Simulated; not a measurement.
Program: an electronic-structure code. Geometries: PBE0-D4/def2-TZVP. ΔE: electronic, gas phase. CCSD(T)/CBS is the MP2 limit (def2-TZVPP, def2-QZVPP) plus CCSD(T) − MP2 in def2-TZVPP, frozen cores. This one scheme is used for every species. One conformer a species, not always the lowest.

Reaction (formal exchange of groups at a C–O bond): `NBOC[SiH2]F` + `[SiH3]Cl` → `F[SiH2]C[SiH2]Cl` + `NBO`

`NBOC[SiH2]F`:

```xyz
13

N     2.193   -0.471    0.849
B     1.156   -1.324    0.453
O    -0.051   -0.870   -0.009
C    -0.316    0.519   -0.115
Si   -2.058    0.652   -0.805
F    -2.423    2.207   -0.955
H     2.147    0.533    0.831
H     3.068   -0.830    1.185
H     1.297   -2.510    0.509
H    -0.247    1.015    0.863
H     0.403    1.014   -0.783
H    -2.135    0.028   -2.146
H    -3.035    0.036    0.123
```

`[SiH3]Cl`:

Cartesian coordinates in Å:
```
Si 0.042 -0.121 0.003
Cl -0.636 1.817 -0.039
H -0.937 -0.946 0.746
H 1.358 -0.145 0.682
H 0.173 -0.604 -1.391
```

`F[SiH2]C[SiH2]Cl`:

Cartesian coordinates in Å:
```
F 1.804 -1.325 -1.914
Si 1.063 -1.134 -0.506
C -0.019 0.372 -0.590
Si -0.985 0.770 0.949
Cl -2.111 2.465 0.644
H 2.111 -0.983 0.532
H 0.261 -2.356 -0.256
H -0.731 0.243 -1.413
H 0.607 1.238 -0.832
H -0.081 1.038 2.093
H -1.919 -0.328 1.292
```

`NBO`:

```xyz
7

N    -0.993   -0.393   -0.016
B     0.207    0.311    0.107
O     1.363   -0.273   -0.345
H    -1.044   -1.312   -0.422
H    -1.872   -0.024    0.294
H     0.210    1.407    0.600
H     2.129    0.285   -0.218
```

```
           species  CCSD/def2-TZVPP energy (Eh)
     `NBOC[SiH2]F`                   -585.73302
        `[SiH3]Cl`                   -750.60681
`F[SiH2]C[SiH2]Cl`                  -1179.31593
             `NBO`                   -157.07144
```

Problem. Work out ΔE.

Solution. ΔE = (-1179.31593) + (-157.07144) − (-585.73302) − (-750.60681) = -0.04754 Eh = -29.8 kcal/mol. CCSD(T)/CBS gives -30.8 kcal/mol.

Largest T1 diagnostic among the species: 0.012.

In def2-TZVPP, CCSD(T) changes the Hartree–Fock value by −2.7 kcal/mol (the triples alone add −0.2 kcal/mol) and MP2 changes it by −5.0 kcal/mol. From PBE to PBE0 (25 % exact exchange), in def2-TZVPP and without D4, ΔE moves by −1.0 kcal/mol.

Wall times of runs on species here (5 to 13 atoms): PBE0-D4/def2-TZVPP single point (4 runs), 1.1 to 3.2 s each on 2 to 4 threads, plus one NVIDIA H100 GPU for one of the runs; MP2/def2-QZVPP single point (2 runs), 4.2 to 20 s each on 2 to 4 threads, plus one NVIDIA H100 GPU for one of the runs; PBE0-D4/def2-TZVP relaxation (4 runs), 5.5 to 18 s each on 2 to 4 threads, plus one NVIDIA H100 GPU for one of the runs; PBE0-D4/def2-TZVP vibrational analysis (3 runs), 13 s to 2.2 min each on 2 to 4 threads. They ran on AMD EPYC 7R13 or Arm Neoverse V2 (where recorded). Some hosts and some GPUs were shared, so the times are rough. The program was a development build.
